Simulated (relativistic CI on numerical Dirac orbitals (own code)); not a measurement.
Energy levels of Hs97+

Computed by Dirac-Coulomb-Breit CI, orbitals from a KLI potential per configuration, model QED, unscaled Slater integrals (own radial code, finite nucleus).

Configurations in the expansion (outside the closed core [Ne]): 3s, 3p, 3d, 4s, 4p, 4d, 4f, 5s, 5p, 5d, 5f, 5g, 6s, 6p, 6d. Levels of other configurations are missing.

The lowest level is 3s ²S1/2, with 100 % of that term; Hund's rules for 3s give ²S with J = 1/2, in agreement.

```
No.  Configuration  Term    J   E (eV)    %  Next component (%)  Landé g  Lifetime (s)
  1             3s    ²S  1/2      0.0  100                        1.953              
  2             3p   ²P°  1/2    294.8  100                        0.617      1.09e-11
  3             3p   ²P°  3/2   2803.1  100                        1.301      1.07e-14
  4             3d    ²D  3/2   3101.0  100                        0.767      1.43e-14
  5             3d    ²D  5/2   3577.0  100                        1.170      4.98e-13
  6             4s    ²S  1/2   8594.7  100                        1.976      1.95e-15
  7             4p   ²P°  1/2   8713.2  100                        0.640      1.64e-15
  8             4p   ²P°  3/2   9735.7  100                        1.315      6.04e-15
  9             4d    ²D  3/2   9848.1  100                        0.781      1.96e-15
 10             4d    ²D  5/2  10053.9  100                        1.183      1.57e-15
 11             4f   ²F°  5/2  10105.5  100                        0.840      7.20e-16
 12             4f   ²F°  7/2  10196.3  100                        1.127      7.71e-16
 13             5s    ²S  1/2  12347.5  100                        1.986      2.58e-15
 14             5p   ²P°  1/2  12405.8  100                        0.650      2.13e-15
 15             5p   ²P°  3/2  12916.1  100                        1.322      6.91e-15
 16             5d    ²D  3/2  12970.9  100                        0.788      2.52e-15
 17             5d    ²D  5/2  13076.9  100                        1.190      2.14e-15
 18             5f   ²F°  5/2  13102.8  100                        0.846      1.36e-15
 19             5f   ²F°  7/2  13149.6  100                        1.133      1.47e-15
 20             5g    ²G  7/2  13153.0  100                        0.878      2.41e-15
 21             5g    ²G  9/2  13180.4  100                        1.101      2.48e-15
 22             6s    ²S  1/2  14306.3  100                        1.991      3.75e-15
 23             6p   ²P°  1/2  14339.0  100                        0.655      3.09e-15
 24             6p   ²P°  3/2  14628.7  100                        1.326      8.96e-15
 25             6d    ²D  3/2  14659.5  100                        0.792      3.57e-15
 26             6d    ²D  5/2  14720.9  100                        1.193      3.16e-15
```

Energies count from the lowest computed level; ° marks odd parity; lifetimes are radiative, by E1, M1, E2, M2 decay to levels of this space only.

The mean weight of the leading LS term, summed over parents, in these 26 levels is 100 %, and that of the leading jj configuration (from the same eigenvectors) 100 %.

At this charge energies of transitions that change n are usually good to better than 1 %, and those within a shell (Δn = 0) to a few per cent.

Time and hardware: the calculation behind this took 0.8 s of wall time on one thread (processor not recorded).
